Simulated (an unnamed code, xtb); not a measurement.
Molecule: sum formula GaO$_{2}$H$_{2}$, net charge 0, doublet state. It need not be the lowest isomer of its formula. SMILES: [OH][Ga][OH]

Atoms: Ga1, O2, H3, O4, H5. Bonds: Ga1-O2, Ga1-O4, O2-H3, O4-H5.

Optimised bond lengths (Å) and angles (degrees) at several levels: GFN-FF with xtb; GFN2-xTB with xtb; HF/def2-TZVP with the unnamed code; SVWN5/def2-TZVP with the unnamed code; PBE/def2-TZVP with the unnamed code.

```tsv
coordinate	GFN-FF	GFN2-xTB	HF/def2-TZVP	SVWN5/def2-TZVP	PBE/def2-TZVP
Ga1-O2	1.798	1.785	___	1.787	1.825
O2-H3	0.974	0.955	___	0.974	0.973
O2-Ga1-O4	174.7	116.5	___	113.1	112.9
Ga1-O2-H3	133.4	129.9	___	113.0	111.9
```

Q: Fill in the missing entries.

A: 
- Ga1-O2, HF/def2-TZVP: 1.775
- O2-H3, HF/def2-TZVP: 0.940
- O2-Ga1-O4, HF/def2-TZVP: 113.6
- Ga1-O2-H3, HF/def2-TZVP: 119.0
